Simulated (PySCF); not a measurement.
Isomers of C7H7FN2.

All values: PBE0/pcSseg-1 (PySCF) at GFN2-xTB geometries, gas phase, one conformer each.

(1) Rank by LUMO energy, lowest first.
A. `[CH2:1]=[CH:2][c:3]1[cH:4][n:5][n:6][c:7]([CH3:8])[c:9]1[F:10]` with C1–C2–C3–C4 -18°
B. `[H]/[N:1]=[CH:2]/[C@@H:3]([F:4])[c:5]1[cH:6][cH:7][cH:8][n:9][cH:10]1` with N1–C2–C3–F4 154°, C2–C3–C5–C6 -112°
C. `[F:1][c:2]1[cH:3][n:4][n:5][c:6]([CH:7]2[CH2:8][CH2:9]2)[cH:10]1` with N5–C6–C7–C8 33°
D. `[CH:1]#[C:2][c:3]1[cH:4][c:5]([F:6])[n:7][n:8]1[CH2:9][CH3:10]` with N7–N8–C9–C10 89°
E. `C#Cc1c(C)nn(C)c1F`

(2) Rank by HOMO energy, highest first.
A. `[H]/[N:1]=[CH:2]/[C@@H:3]([F:4])[c:5]1[cH:6][cH:7][cH:8][n:9][cH:10]1` with N1–C2–C3–F4 154°, C2–C3–C5–C6 -112°
B. `[F:1][c:2]1[cH:3][n:4][n:5][c:6]([CH:7]2[CH2:8][CH2:9]2)[cH:10]1` with N5–C6–C7–C8 33°
C. `C#Cc1c(C)nn(C)c1F`
D. `[CH:1]#[C:2][c:3]1[cH:4][c:5]([F:6])[n:7][n:8]1[CH2:9][CH3:10]` with N7–N8–C9–C10 89°

(3) Rank by the highest IAO charge on any atom, lowest value first.
A. `[F:1][c:2]1[cH:3][n:4][n:5][c:6]([CH:7]2[CH2:8][CH2:9]2)[cH:10]1` with N5–C6–C7–C8 33°
B. `C#Cc1c(C)nn(C)c1F`
C. `[CH2:1]=[CH:2][c:3]1[cH:4][n:5][n:6][c:7]([CH3:8])[c:9]1[F:10]` with C1–C2–C3–C4 -18°

## Answers

(1) A (-1.98 eV), C (-1.41 eV), B (-1.08 eV), D (-0.93 eV), E (0.01 eV).

(2) C (-6.69 eV), B (-6.85 eV), D (-7.06 eV), A (-7.42 eV).

(3) C (+0.274 e), A (+0.298 e), B (+0.353 e).

All values together:

```csv
SMILES,μ (D),HOMO (eV),LUMO (eV),lowest IAO charge (e),highest IAO charge (e),lowest Hirshfeld charge (e),highest Hirshfeld charge (e)
C=Cc1cnnc(C)c1F,3.33,-6.80,-1.98,-0.436 (C),+0.274 (C),-0.121 (C),+0.093 (C)
C#Cc1cc(F)nn1CC,3.61,-7.06,-0.93,-0.426 (C),+0.365 (C),-0.155 (N),+0.104 (C)
Fc1cnnc(C2CC2)c1,2.91,-6.85,-1.41,-0.277 (C),+0.298 (C),-0.099 (N),+0.099 (C)
C#Cc1c(C)nn(C)c1F,1.30,-6.69,0.01,-0.435 (C),+0.353 (C),-0.151 (N),+0.127 (C)
[H]/N=C/[C@@H](F)c1cccnc1,2.31,-7.42,-1.08,-0.431 (N),+0.263 (H),-0.208 (N),+0.123 (H)
```

Conformers: `[CH2:1]=[CH:2][c:3]1[cH:4][n:5][n:6][c:7]([CH3:8])[c:9]1[F:10]` with C1–C2–C3–C4 -18°; `[CH:1]#[C:2][c:3]1[cH:4][c:5]([F:6])[n:7][n:8]1[CH2:9][CH3:10]` with N7–N8–C9–C10 89°; `[F:1][c:2]1[cH:3][n:4][n:5][c:6]([CH:7]2[CH2:8][CH2:9]2)[cH:10]1` with N5–C6–C7–C8 33°; `[H]/[N:1]=[CH:2]/[C@@H:3]([F:4])[c:5]1[cH:6][cH:7][cH:8][n:9][cH:10]1` with N1–C2–C3–F4 154°, C2–C3–C5–C6 -112°.

Time and hardware: 5 timed runs behind this (PBE0/pcSseg-1 NMR shielding; inputs of 17 atoms) took 41 s to 2.2 min of wall time each (median 93 s), on one thread of Arm Neoverse V1 or Intel Xeon at 2.5 GHz (where recorded). Some hosts were shared with other jobs.
